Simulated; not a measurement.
B3LYP has the VWN-RPA correlation part, as in Gaussian. 

Species: adamantane-like cage (HGe)3(cyclopentylGe)O6 (charge 0, multiplicity 1).

Level of theory: B3LYP-D3(BJ)/def2-SVP // PBE0-D3(BJ)/def2-SVP.

Input:
```yaml
crystal:
  periodic: [false, false, false]
  atoms:
    - { symbol: Ge, position_ang: [-0.706694, -0.145, -0.185352] }
    - { symbol: Ge, position_ang: [-0.579349, -2.309363, -2.320281] }
    - { symbol: Ge, position_ang: [-2.766019, -0.220039, -2.420319] }
    - { symbol: Ge, position_ang: [-2.802566, -2.345736, -0.267765] }
    - { symbol: O, position_ang: [0.285412, -1.214503, -1.223995] }
    - { symbol: O, position_ang: [-1.764958, 0.745991, -1.31652] }
    - { symbol: O, position_ang: [-1.799911, -1.246353, 0.701159] }
    - { symbol: O, position_ang: [-3.72169, -1.307824, -1.384635] }
    - { symbol: O, position_ang: [-1.671353, -3.265623, -1.289282] }
    - { symbol: O, position_ang: [-1.637005, -1.272044, -3.307881] }
    - { symbol: H, position_ang: [0.344319, -3.174331, -3.159086] }
    - { symbol: H, position_ang: [-3.628988, 0.625039, -3.339842] }
    - { symbol: H, position_ang: [-3.694988, -3.240141, 0.573688] }
    - { symbol: C, position_ang: [0.404393, 0.952308, 0.926457] }
    - { symbol: C, position_ang: [1.412627, 1.787384, 0.129191] }
    - { symbol: C, position_ang: [2.458029, 2.201255, 1.178747] }
    - { symbol: C, position_ang: [2.37222, 1.146526, 2.30689] }
    - { symbol: C, position_ang: [1.303781, 0.136245, 1.861243] }
    - { symbol: H, position_ang: [-0.25778, 1.611088, 1.514273] }
    - { symbol: H, position_ang: [1.878524, 1.153638, -0.643587] }
    - { symbol: H, position_ang: [0.950857, 2.641197, -0.387572] }
    - { symbol: H, position_ang: [2.225649, 3.202652, 1.572013] }
    - { symbol: H, position_ang: [3.464165, 2.264924, 0.738863] }
    - { symbol: H, position_ang: [2.068402, 1.622148, 3.252053] }
    - { symbol: H, position_ang: [3.337327, 0.655588, 2.500312] }
    - { symbol: H, position_ang: [0.755261, -0.319221, 2.69852] }
    - { symbol: H, position_ang: [1.770135, -0.685806, 1.292807] }
basis:
  gaussian: { orbitals: def2-svp }
hamiltonian:
  xc: b3lyp
  dispersion: d3bj
output:
  orbitals: { seedname: orb }
  forces: true
magnetization:
  spin_polarized: false
```

Output:

```
Functional definition: B3LYP
3369 factors; integrals over basis functions are off by at most 1.5e-3 eV
mean field evaluation 1: about -243672.7249 eV, gradient 1.4e2 eV
mean field evaluation 2: about -243615.7435 eV, gradient 2.2e2 eV
mean field evaluation 4: about -243706.4045 eV, gradient 8.2e0 eV
mean field evaluation 8: about -243706.8420 eV, gradient 1.2e0 eV
mean field evaluation 16: about -243706.8453 eV, gradient 5.8e-4 eV
mean field -243706.84534409 eV, -8956.0613759625 hartree, gradient 3.6e-5 eV, S^2 0.000000; 0 other end points of the search recorded, 0 dependent functions left out
reference -243706.84575224 eV, -8956.0613909619 hartree; 109, 109 occupied and 233, 233 virtual orbitals, 3369 factors
Total energy: -243708.66699689 eV, -8956.1283204682 hartree
Atom 0 at    -0.706694    -0.145000    -0.185352 Å, force     0.119940     0.168725     0.164336 eV/Å
Atom 1 at    -0.579349    -2.309363    -2.320281 Å, force     0.255281    -0.232990    -0.225932 eV/Å
Atom 2 at    -2.766019    -0.220039    -2.420319 Å, force    -0.233222     0.234933    -0.248960 eV/Å
Atom 3 at    -2.802566    -2.345736    -0.267765 Å, force    -0.242553    -0.242825     0.232550 eV/Å
Atom 4 at     0.285412    -1.214503    -1.223995 Å, force     0.227562     0.002131     0.007920 eV/Å
Atom 5 at    -1.764958     0.745991    -1.316520 Å, force    -0.006645     0.230088    -0.005885 eV/Å
Atom 6 at    -1.799911    -1.246353     0.701159 Å, force    -0.010295    -0.003434     0.230362 eV/Å
Atom 7 at    -3.721690    -1.307824    -1.384635 Å, force    -0.228885    -0.006513    -0.010159 eV/Å
Atom 8 at    -1.671353    -3.265623    -1.289282 Å, force     0.005291    -0.229050     0.001237 eV/Å
Atom 9 at    -1.637005    -1.272044    -3.307881 Å, force     0.009710    -0.002469    -0.228887 eV/Å
Atom 10 at     0.344319    -3.174331    -3.159086 Å, force     0.030845    -0.029481    -0.028288 eV/Å
Atom 11 at    -3.628988     0.625039    -3.339842 Å, force    -0.028997     0.028456    -0.031364 eV/Å
Atom 12 at    -3.694988    -3.240141     0.573688 Å, force    -0.030705    -0.030145     0.027975 eV/Å
Atom 13 at     0.404393     0.952308     0.926457 Å, force    -0.144491     0.078527     0.068189 eV/Å
Atom 14 at     1.412627     1.787384     0.129191 Å, force    -0.013166     0.059894    -0.234357 eV/Å
Atom 15 at     2.458029     2.201255     1.178747 Å, force     0.165566     0.206209    -0.024501 eV/Å
Atom 16 at     2.372220     1.146526     2.306890 Å, force     0.142646    -0.021319     0.221365 eV/Å
Atom 17 at     1.303781     0.136245     1.861243 Å, force    -0.029086    -0.228530     0.072621 eV/Å
Atom 18 at    -0.257780     1.611088     1.514273 Å, force     0.001839    -0.002672    -0.001984 eV/Å
Atom 19 at     1.878524     1.153638    -0.643587 Å, force    -0.000444     0.003594    -0.001326 eV/Å
Atom 20 at     0.950857     2.641197    -0.387572 Å, force    -0.006778     0.006189    -0.007771 eV/Å
Atom 21 at     2.225649     3.202652     1.572013 Å, force    -0.004751     0.014930     0.005890 eV/Å
Atom 22 at     3.464165     2.264924     0.738863 Å, force     0.017381     0.001840    -0.004668 eV/Å
Atom 23 at     2.068402     1.622148     3.252053 Å, force    -0.005833     0.007732     0.013328 eV/Å
Atom 24 at     3.337327     0.655588     2.500312 Å, force     0.016510    -0.005184     0.004462 eV/Å
Atom 25 at     0.755261    -0.319221     2.698520 Å, force    -0.005573    -0.006201     0.004660 eV/Å
Atom 26 at     1.770135    -0.685806     1.292807 Å, force    -0.001148    -0.002434    -0.000813 eV/Å
Dipole moment:     0.237101     0.193348     0.199346 e Å
```
